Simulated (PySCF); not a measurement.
Input of a run (PBE0-D3(BJ)/def2-SVP geometry optimisation, gas phase (PySCF 2.14.0)), started from GFN2-xTB:
```
{"job": {"xc": "PBE0", "basis": "def2-SVP", "d3": "d3bj", "grid": 1, "shake": 0.01, "kind": "geom"}, "charge": 0, "multiplicity": 1}
Cl     2.665500     2.556250     0.804110
B      2.765720     0.932020     0.313010
Cl     4.348110     0.284810     0.148570
C      1.587000     0.028760     0.035390
C      1.641740    -1.298570    -0.282510
C      0.306020    -1.920130    -0.455210
C     -0.613460    -0.784430    -0.204490
C     -1.985700    -0.741790    -0.230980
C     -2.640030     0.461560     0.058610
C     -1.905040     1.596630     0.324030
C     -0.526340     1.567480     0.346270
C      0.131690     0.370620     0.087200
H      2.533950    -1.832940    -0.387680
H      0.142860    -2.744110     0.258650
H      0.193960    -2.352930    -1.456550
H     -2.575460    -1.622100    -0.436640
H     -3.715150     0.515610     0.026980
H     -2.427460     2.532520     0.519100
H      0.041360     2.457800     0.552890
```

Output (energies in Eh, forces in Eh/bohr):
```
step   0  E = -1291.23568005  max force = 0.036297
step   1  E = -1291.24273679  max force = 0.011080
step   2  E = -1291.24334844  max force = 0.004127
step   3  E = -1291.24332735  max force = 0.003288
step   4  E = -1291.24341048  max force = 0.001699
step   5  E = -1291.24342633  max force = 0.000249
step   6  E = -1291.24342741  max force = 0.000336
optimisation converged
```

**Question.** Summarise the run.

**Answer.** The energy falls by 0.211 eV over 7 energy and gradient evaluations, the largest force component goes from 0.0363 to 3.4e-04 Eh/bohr, and the atoms move by 0.040 Å rms after alignment. The bond that changes most is Cl1–B2 (ends: chlorine bonded to B; three-coordinate boron), which lengthens by 0.057 Å. Bonds longer at the end by more than 0.005 Å: 15 of 20; shorter: 1. Among the angles that change most is B2–C4–C5, from 126.3° to 122.0°. The energy rose by more than 1e-6 Eh at step 3. The first step brought 91 % of the lowering.

**Question.** What are the final bond lengths?

**Answer.** Cl1–B2 1.757 Å, B2–Cl3 1.761 Å, B2–C4 1.540 Å, C4=C5 1.363 Å, C5–C6 1.491 Å, C6–C7 1.500 Å, C7–C8 1.389 Å, C8–C9 1.397 Å, C9–C10 1.396 Å, C10–C11 1.395 Å, C11–C12 1.396 Å, C4–C12 1.480 Å, C7–C12 1.410 Å, C5–H13 1.092 Å, C6–H14 1.106 Å, C6–H15 1.106 Å, C8–H16 1.093 Å, C9–H17 1.093 Å, C10–H18 1.093 Å, C11–H19 1.090 Å. Numbering counts from 1 in the input's order; the species is `ClB(Cl)C1=CCC2=CC=CC=C21`.

The run used 211 basis functions and 50 SCF cycles in all. On one thread, Arm Neoverse V1 (aarch64), no GPU, shared host with 32 logical CPUs at a one-minute load of 10, this took 3.4 min and 1.1 GiB of memory at its peak.

Stationary, but not proved a minimum.

Conformer computed: `[Cl:1][B:2]([Cl:3])[C:4]1=[CH:5][CH2:6][c:7]2[cH:8][cH:9][cH:10][cH:11][c:12]21`: Cl1–B2–C4–C5 -177°.
